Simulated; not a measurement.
One change: `F[C@H]1N[Si@@H]1[AlH2]` becomes `FC1N[SiH2]1`.

PBE0-D4/def2-TZVP geometries, multiplicity 1.

```json
{"property": "HOMO–LUMO gap (PBE/def2-TZVPP) / eV", "`F[C@H]1N[Si@@H]1[AlH2]`": "2.82"}
{"property": "LUMO energy (ωB97M-V/def2-TZVPP) / eV", "`F[C@H]1N[Si@@H]1[AlH2]`": "-0.89"}
{"property": "LUMO energy (PBE0/def2-TZVPP) / eV", "`F[C@H]1N[Si@@H]1[AlH2]`": "-2.53"}
{"property": "LUMO energy (PBE/def2-TZVPP) / eV", "`F[C@H]1N[Si@@H]1[AlH2]`": "-3.21"}
{"property": "HOMO–LUMO gap (PBE0/def2-TZVPP) / eV", "`F[C@H]1N[Si@@H]1[AlH2]`": "4.64"}
{"property": "HOMO energy (PBE/def2-TZVPP) / eV", "`F[C@H]1N[Si@@H]1[AlH2]`": "-6.04"}
```

(1) What does the change do to each property? (Estimate.)

## Answers

(1) The program gave:
| property | `FC1N[SiH2]1` | shift |
| --- | --- | --- |
| HOMO–LUMO gap (PBE/def2-TZVPP) / eV | 4.96 | 2.14 |
| LUMO energy (ωB97M-V/def2-TZVPP) / eV | 1.26 | 2.15 |
| LUMO energy (PBE0/def2-TZVPP) / eV | -0.46 | 2.07 |
| LUMO energy (PBE/def2-TZVPP) / eV | -1.29 | 1.92 |
| HOMO–LUMO gap (PBE0/def2-TZVPP) / eV | 7.09 | 2.45 |
| HOMO energy (PBE/def2-TZVPP) / eV | -6.25 | -0.21 |

With PBE0 the HOMO falls by 0.38 eV and the LUMO rises by 2.07 eV, so the gap widens by about 2.45 eV. PBE moves the HOMO by -0.21 eV and ωB97M-V by -0.51 eV. The zero-point energy changes by -15.3 kJ/mol with -6 modes.

Positive LUMOs are unbound, so they and the gaps depend on the basis.

Wall times of runs on species here (8 to 10 atoms): PBE0-D4/def2-TZVPP single point (2 runs), 3.5 to 3.7 s each; B97M-V/def2-TZVPP single point (2 runs), 9.5 to 11 s each; PBE0-D4/def2-TZVP relaxation (2 runs), 49 to 71 s each; PBE0-D4/def2-TZVP vibrational analysis (2 runs), 98 s to 2.8 min each. They ran on 2 to 4 threads of Arm Neoverse V1 (where recorded). Some hosts were shared, and the program was a development build.
